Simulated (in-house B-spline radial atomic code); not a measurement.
# Ionising Sg5+ with different functionals

Computed with a radial B-spline atomic code at the basis-set limit: four-component Dirac-Coulomb Hamiltonian, Fermi nucleus of rms radius 5.96664 fm, spin-restricted, spherical fractional occupations for the functionals. The ionisation energy is the difference of two self-consistent energies, [Rn] 5f14 6d1 → [Rn] 5f14, without Breit or QED terms; ε is the level of the shell that loses the electron (mean over j). The electron is taken from both j subshells in proportion to 2j + 1, so the result is a j average, not the step between ground levels.

Hybrids are left out here: with spherical fractional occupations of an open shell their exact exchange keeps a self-interaction that integer-occupation calculations don't have.

```
           method  rung  ΔSCF (eV)  -ε(6d) (eV)
         LDA VWN5   LDA      58.45        52.30
 relativistic LDA   LDA      58.45        52.30
         LDA PW92   LDA      58.45        52.29
LDA exchange-only   LDA      56.92        50.78
              PBE   GGA      58.02        51.86
           PBEsol   GGA      58.03        51.88
             BLYP   GGA      58.09        51.90
             RPBE   GGA      57.90        51.73
             PW91   GGA      58.15        51.97
             BP86   GGA      58.04        51.93
             AM05   GGA      58.01        51.87
             OLYP   GGA      58.03        51.80
```

**Question.** How do they compare with the NIST value?

**Answer.** NIST lists 59.3 eV ± 0.5 (semi-empirical, ground level to ground level). Errors run from -2.38 to -0.85 eV. The correlated functionals all miss on the same side by more than they spread, so the cause is common to them (Breit-QED terms, spin polarisation, the choice among j levels, multiplet and fine-structure energies, or a listed next ion that isn't the cheapest removal here) and closeness doesn't rank the functionals.

Time and hardware: 12 timed runs behind this took 2.5 to 3 s of wall time each (median 2.6 s), on one thread (processor not recorded).
